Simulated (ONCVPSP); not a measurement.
**Scattering properties, ONCV potential for radium (Ra)**

```
Element                 : radium (Ra)
Generator               : ONCVPSP 4.0.1
Type                    : optimised norm-conserving Vanderbilt (ONCV)
Functional              : PBE
Relativity              : scalar-relativistic
Frozen core             : [Xe] 4f14 5d10
Valence charge          : 10
Reference configuration : 6s2 6p6 7s2
Partial waves           : 6s+7s: rc 2.65 bohr, ncon 4, nbas 8, qcut 5.9 1/bohr, 2 projectors; 6p: rc 2.40 bohr, ncon 3, nbas 8, qcut 4 1/bohr, 2 projectors, debl 2.6 Ha; d scattering state at 0.06 Ha: rc 2.10 bohr, ncon 3, nbas 8, qcut 4 1/bohr, 2 projectors, debl 3.3 Ha
Local potential         : polynomial inside 1.70 bohr (lpopt 5, dvloc0 4 Ha)
Core correction         : Teter function fitted to the true core (icmod 2), fcfact 0.2
```

In the d channel the program set the typed energies aside and used 0.050, 3.350 Ha.

The phase is arctan(r·R′/R) of the radial function R(r), unwrapped; energies in Ha, scanned from -3 to 5 Ha. A pole is an energy at which the radial function vanishes at the test radius. The pseudo phase is shifted by a multiple of π to meet the all-electron one at the reference energy, and phase errors are pseudo minus all-electron; the curves can meet again beyond the range given. Levels narrower than the energy grid can be missing from the lists of poles.

| channel | radius (bohr) | reference energy (Ha) | poles, all-electron | poles, pseudo | unbroken range about the reference energy with phases within 0.05 rad | phase error 1 Ha above the reference energy (rad) |
| --- | --- | --- | --- | --- | --- | --- |
| s | 2.68 | -0.12 | -1.10, 2.71 | -1.10, 2.67, 4.30 | below 3.7 | -0.001 |
| p | 2.44 | -0.61 | 0.14 | 0.14, 4.44 | below 4.4 | -0.001 |
| d | 2.14 | 0.05 | -2.48, 2.78 | 2.77 | -1.9 to 4.5 | -0.007 |

Note: no bound ghost flagged; GHOST(+) flagged for s at 117.0 eV.

Phases in the s channel:

```
E (Ha)  all-electron  pseudo
 -2.98         1.347   1.347
 -2.54         1.305   1.305
 -2.10         1.219   1.219
 -1.66         0.827   0.827
 -1.22        -1.453  -1.453
 -0.78        -1.733  -1.733
 -0.34        -1.904  -1.904
  0.10        -2.253  -2.253
  0.54        -3.480  -3.481
  0.98        -4.295  -4.295
  1.42        -4.514  -4.515
  1.86        -4.611  -4.612
  2.30        -4.670  -4.673
  2.74        -4.716  -4.720
  3.18        -4.757  -4.766
  3.62        -4.803  -4.834
  4.06        -4.869  -5.597
  4.50        -5.000  -7.965
  4.94        -5.490  -8.216
```

Run time: the ONCVPSP run behind this needed 5.6 s of wall time on one thread (processor not recorded).
